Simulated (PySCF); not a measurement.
Computed vibrations of [Tl(CCH)2]−

[Tl(CCH)2]− (singlet). PySCF 2.14.0, RKS PBE0, Tl def2-SVP with ECP60, C def2-SVP, H def2-SVP; non-relativistic Hamiltonian with scalar-relativistic core potentials where named; density fitting; no spin-orbit coupling. Central differences of gradients.

```xyz
7

Tl   -0.0808   -0.3800    0.0000
C     0.2584    1.2149    1.7893
C     0.3891    1.8296    2.8499
H     0.5090    2.3933    3.7588
C     0.2584    1.2149   -1.7893
C     0.3891    1.8296   -2.8499
H     0.5090    2.3933   -3.7588
```

Run from Python with OMP_NUM_THREADS=2. Where DIIS fails, smearing, a level shift and second-order steps follow.
It took 44 s on 2 threads of Arm Neoverse V2 (shared host).

Problem. What are the harmonic wavenumbers and infrared intensities?

Solution. Modes are labelled in C2v; negative numbers are unstable modes, those under 60 cm⁻¹ near the noise; a finer grid moves soft modes by up to 10 cm⁻¹.
```
cm⁻¹  km/mol  symmetry
  52     0.1        a1
 110    15.1        b1
 122     0.0        a2
 139    12.1        b2
 206     4.1        a1
 256   124.5        b2
 291   153.0        a1
 638    33.7        b2
 639    63.0        a1
 671     0.0        a2
 672    87.7        b1
2033     6.3        b2
2034     0.0        a1
3447    10.3        b2
3447     2.9        a1
```

Problem. Is this a minimum?

Solution. Yes, within the noise of the softest modes. Ideal gas at 298.15 K and 1 bar: S = 377.4 J/(mol K), Cp = 103.3 J/(mol K), H − H(0 K) = 22.8 kJ/mol (rigid rotor, harmonic modes, spin degeneracy alone; the modes under 60 cm⁻¹ make these uncertain).
